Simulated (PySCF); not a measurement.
The aim was a calculation of AlCl4 (SMILES [Cl][Al-]([Cl])([Cl])[Cl]), charge -1, singlet, geometry from GFN2-xTB (such geometries of metal compounds can be far from the true shape) with DF-MP2/cc-pVDZ (PySCF).

Input for PySCF:
```python
from pyscf import gto, scf, mp

mol = gto.Mole()
mol.atom = '''
    Cl   -1.638336   -0.405451   -1.272852
    Al   -0.000000   -0.000000   -0.000000
    Cl   -0.036112    2.035796    0.568259
    Cl    1.804414   -0.414933   -1.020102
    Cl   -0.129966   -1.215411    1.724695
'''
mol.basis = 'cc-pvdz'
mol.charge = -1
mol.spin = 0
mol.verbose = 4
mol.build()

mf = scf.RHF(mol)
mf = mf.density_fit(auxbasis='def2-universal-jkfit')
mf.kernel()

pt = mp.MP2(mf, frozen=25)
pt.kernel()
print('E(MP2) = %.10f' % pt.e_corr)
```

Output, abridged:

```
PySCF version 2.14.0

[INPUT] verbose = 4
[INPUT] num. atoms = 5
[INPUT] num. electrons = 82
[INPUT] charge = -1
[INPUT] spin (= nelec alpha-beta = 2S) = 0
[INPUT] symmetry False subgroup None
[INPUT] Mole.unit = angstrom
[INPUT] Symbol           X                Y                Z      unit          X                Y                Z       unit  Magmom
[INPUT]  1 Cl    -1.638336000000  -0.405451000000  -1.272852000000 AA   -3.096006340015  -0.766191346931  -2.405341677105 Bohr   0.0
[INPUT]  2 Al     0.000000000000   0.000000000000   0.000000000000 AA    0.000000000000   0.000000000000   0.000000000000 Bohr   0.0
[INPUT]  3 Cl    -0.036112000000   2.035796000000   0.568259000000 AA   -0.068241789810   3.847096885485   1.073853877819 Bohr   0.0
[INPUT]  4 Cl     1.804414000000  -0.414933000000  -1.020102000000 AA    3.409848275331  -0.784109730044  -1.927713399121 Bohr   0.0
[INPUT]  5 Cl    -0.129966000000  -1.215411000000   1.724695000000 AA   -0.245600145505  -2.296793918784   3.259201198407 Bohr   0.0

nuclear repulsion = 487.103602078706
number of shells = 25
number of NR pGTOs = 205
number of NR cGTOs = 90
basis = cc-pvdz
ecp = {}

******** <class 'pyscf.df.df_jk.DFRHF'> ********
method = DFRHF
initial guess = minao
damping factor = 0
level_shift factor = 0
DIIS = <class 'pyscf.scf.diis.CDIIS'>
diis_start_cycle = 1
diis_space = 8
diis_damp = 0
SCF conv_tol = 1e-09
SCF conv_tol_grad = None
SCF max_cycles = 50
direct_scf = False
Set gradient conv threshold to 3.16228e-05
Initial guess from minao.
******** <class 'pyscf.df.df.DF'> ********
auxbasis = def2-universal-jkfit
init E= -2080.53763766579
  HOMO = -0.436148526839925  LUMO = 0.0729924577359329  gap/eV = 13.85443
cycle= 1 E= -2080.26978258134  delta_E= 0.268  |g|= 0.377  |ddm|= 1.68
  HOMO = -0.259171233265219  LUMO = 0.327401464701305  gap/eV = 15.96146
cycle= 2 E= -2080.31006004274  delta_E= -0.0403  |g|= 0.142  |ddm|= 0.565
  HOMO = -0.271658172860552  LUMO = 0.340114636789476  gap/eV = 16.64719
cycle= 3 E= -2080.31612535349  delta_E= -0.00607  |g|= 0.0248  |ddm|= 0.144
  HOMO = -0.275442491132215  LUMO = 0.336860211016619  gap/eV = 16.66161
cycle= 4 E= -2080.3164214796  delta_E= -0.000296  |g|= 0.00619  |ddm|= 0.0495
  HOMO = -0.27400489260383  LUMO = 0.338246876018911  gap/eV = 16.66022
cycle= 5 E= -2080.31643788677  delta_E= -1.64e-05  |g|= 0.00093  |ddm|= 0.0102
  HOMO = -0.274063821478931  LUMO = 0.33814111402038  gap/eV = 16.65894
cycle= 6 E= -2080.31643842782  delta_E= -5.41e-07  |g|= 0.000165  |ddm|= 0.00217
  HOMO = -0.274073122525454  LUMO = 0.338141730260019  gap/eV = 16.65921
cycle= 7 E= -2080.31643844541  delta_E= -1.76e-08  |g|= 2.04e-05  |ddm|= 0.000366
  HOMO = -0.274072150807128  LUMO = 0.33814237373167  gap/eV = 16.65921
cycle= 8 E= -2080.31643844574  delta_E= -3.29e-10  |g|= 3.25e-06  |ddm|= 4.24e-05
  HOMO = -0.274072405702129  LUMO = 0.338142337460239  gap/eV = 16.65921
Extra cycle  E= -2080.31643844573  delta_E= 5e-12  |g|= 1.24e-06  |ddm|= 4.85e-06
converged SCF energy = -2080.31643844573

******** <class 'pyscf.mp.dfmp2.DFRMP2'> ********
nocc = 16, nmo = 65
frozen orbitals 25
E(DFRMP2) = -2080.9135734553  E_corr = -0.597135009565344
E(SCS-DFRMP2) = -2080.88922669122  E_corr = -0.57278824548483
E_corr(same-spin) = -0.165892806915673
E_corr(oppo-spin) = -0.431242202649671
E(MP2) = -0.5971350096
```

Problem. Why isn't this the intended calculation, and what should change?

Solution. pt.e_corr was printed as the total energy. The run ends without an error and prints the correlation energy, -0.59714 Eh, under the name of the total, which is -2080.91357 Eh. Mend: pt.e_tot.
```diff
 pt.kernel()
-print('E(MP2) = %.10f' % pt.e_corr)
+print('E(MP2) = %.10f' % pt.e_tot)
```
